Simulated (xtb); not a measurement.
xtb input:

```bash
xtb mol.xyz --gfn 1 --sp --chrg 0 --uhf 1
```
mol.xyz:
```
2

Zn    -0.00000000    -0.00000000    -1.26024438
Br     0.00000000     0.00000000     1.08020947
```

**Question.** Which total energy does the run end on?

**Answer.** -4.69379 Eh (GFN1-xTB).
